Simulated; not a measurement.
Reactions of C2H7BrInN, SMILES `C[N](C)[InH][Br]`.

Isolated molecules relaxed with PBE0-D4/def2-TZVP; ΔE leaves out vibrations. CBS: MP2 limit from def2 TZ/QZ plus the TZ coupled-cluster correction, frozen cores. This one scheme is used for every species. def2 core potentials past Kr. For Br, In outer-core shells are correlated without core-valence functions, which leaves a few kJ/mol of doubt a bond. Scalar relativity is left out up to krypton. One conformer a species, not always the lowest.

(1) Order these by ΔE at CCSD(T)/CBS, lowest first. (Best estimate.)
A. `C[N](C)[InH][Br]` + H₂ → `C[N](C)[InH2]` + HBr
B. `C[N](C)[InH][Br]` + H₂O → `C[N](C)[InH][OH]` + HBr
C. `C[N](C)[InH][Br]` + CH₃OH → `C[O][InH][Br]` + dimethylamine
D. `C[N](C)[InH][Br]` + `FC([SiH3])S` → `C[N](C)[InH][SH]` + `FC([SiH3])Br`

Largest T1 diagnostic: 0.017, for `C[N](C)[InH2]`.

## Answers

(1) C (-0.12 eV), D (+0.68 eV), B (+1.21 eV), A (+1.35 eV).

Wall times of runs on species here: PBE0-D4/def2-TZVP vibrational analysis (10 runs), 0.15 s to 2.3 min each. They ran on 2 to 4 threads of AMD EPYC 7R13 or Arm Neoverse V1 (where recorded), plus one NVIDIA H100 GPU for 2 of the runs. Some shared hosts and GPUs; development build.
